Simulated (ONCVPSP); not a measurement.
**Building the ONCV potential for gadolinium (Gd) (PBEsol, scalar-relativistic).**

gadolinium (Gd), optimised norm-conserving Vanderbilt (ONCV), made with ONCVPSP 4.0.1 (PBEsol, scalar-relativistic). Core [Kr] 4d10, reference 4f8 5s2 5p6 6s2. Waves: 5s+6s: rc 1.90 bohr, ncon 3, nbas 6, qcut 6.8 1/bohr, 3 projectors, debl 2.3 Ha; 5p: rc 1.70 bohr, ncon 4, nbas 8, qcut 5.5 1/bohr, 1 projector; d scattering state at 0.3 Ha: rc 1.50 bohr, ncon 4, nbas 9, qcut 5.5 1/bohr, 2 projectors, debl 2.8 Ha; 4f: rc 0.90 bohr, ncon 4, nbas 9, qcut 21.9 1/bohr, local. Local part: the f channel. Core correction: Teter function, fcfact 6, rcfact 1.25.

All-electron outer shells of the reference configuration (PBEsol, scalar-relativistic, ld1.x):

| shell | level (eV) | outermost node (bohr) | outermost maximum (bohr) |
| --- | --- | --- | --- |
| 5s | -46.10 | 0.66 | 1.21 |
| 5p | -24.33 | 0.70 | 1.37 |
| 6s | -3.68 | 1.63 | 3.55 |
| 4f | -2.94 | – | 0.57 |

Task: Is a potential produced?

Result: No. ONCVPSP 4.0.1 stopped with "sratom123: lschfb convergence ERROR n,l,iter= 4 3 4": the all-electron bound-state solver failed for one shell.

Run time: the ONCVPSP run behind this lasted 0.05 s of wall time on one thread (processor not recorded).
